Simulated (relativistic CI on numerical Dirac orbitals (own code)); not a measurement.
**Sensitivity of the levels of Cn XCII to α and to the nuclear radius**

Calculated at this level of theory: Dirac-Coulomb-Breit CI, KLI orbitals optimised for each configuration, derivatives by finite differences, unscaled Slater integrals, QED left out (own radial code, finite nucleus).

CI space (outside the closed core [Ne]): 3s²3p⁶3d³, 3s²3p⁵3d⁴, 3s3p⁶3d⁴, 3p⁶3d⁵, 3s²3p⁶3d²4s, 3s²3p⁶3d²4p, 3s²3p⁶3d²4d, 3s²3p⁵3d³4s. Levels of other configurations are missing.

With x = (α/α₀)² − 1 an excitation energy changes as ω = ω₀ + qx; K = 2q/ω₀ is the relative enhancement. Terms are leading LS components, so labels can repeat. The field-shift factor is F = δν/δ⟨r²⟩ for the transition from the lowest level.

Lowest level 3s²3p⁶3d³ ²D3/2.

```csv
Level,ω₀ (cm⁻¹),q (cm⁻¹),K,F (GHz/fm²)
3s²3p⁶3d³ ⁴F5/2,3977499,4.307e+06,2.17,1150
3s²3p⁶3d³ ⁴P3/2,4060385,4.314e+06,2.13,1150
3s²3p⁶3d³ ²H9/2,4073090,4.25e+06,2.09,1150
3s²3p⁶3d³ ²G7/2,4102467,4.274e+06,2.08,1150
3s²3p⁶3d³ ⁴P1/2,4132861,4.306e+06,2.08,1150
3s²3p⁵3d⁴ ²P°3/2,4132894,566800,0.274,936
3s²3p⁶3d³ ²D5/2,4494140,4.341e+06,1.93,1180
3s²3p⁵3d⁴ ⁴D°5/2,8017999,4.854e+06,1.21,2080
3s²3p⁶3d³ ⁴F7/2,8064264,8.616e+06,2.14,2310
3s²3p⁶3d³ ⁴F9/2,8119204,8.59e+06,2.12,2310
3s²3p⁵3d⁴ ⁴P°1/2,8121611,4.853e+06,1.2,2070
3s²3p⁵3d⁴ ²D°3/2,8129150,4.853e+06,1.19,2080
3s²3p⁵3d⁴ ⁴F°9/2,8132156,4.802e+06,1.18,2080
3s²3p⁵3d⁴ ²F°7/2,8147646,4.816e+06,1.18,2080
3s²3p⁵3d⁴ ²H°11/2,8153113,4.761e+06,1.17,2070
3s²3p⁶3d³ ⁴P3/2,8223569,8.646e+06,2.1,2310
3s²3p⁶3d³ ²H11/2,8225342,8.561e+06,2.08,2310
3s²3p⁵3d⁴ ²F°7/2,8235738,4.821e+06,1.17,2090
3s²3p⁶3d³ ⁴P5/2,8260734,8.63e+06,2.09,2300
3s²3p⁶3d³ ²P1/2,8260925,8.636e+06,2.09,2310
3s²3p⁵3d⁴ ²F°5/2,8317583,4.836e+06,1.16,2090
3s²3p⁶3d³ ²F7/2,8377567,8.603e+06,2.05,2310
3s²3p⁵3d⁴ ⁴D°3/2,8405065,4.875e+06,1.16,2100
```

At this charge energies of transitions that change n are usually good to better than 1 %, and those within a shell (Δn = 0) to a few per cent.
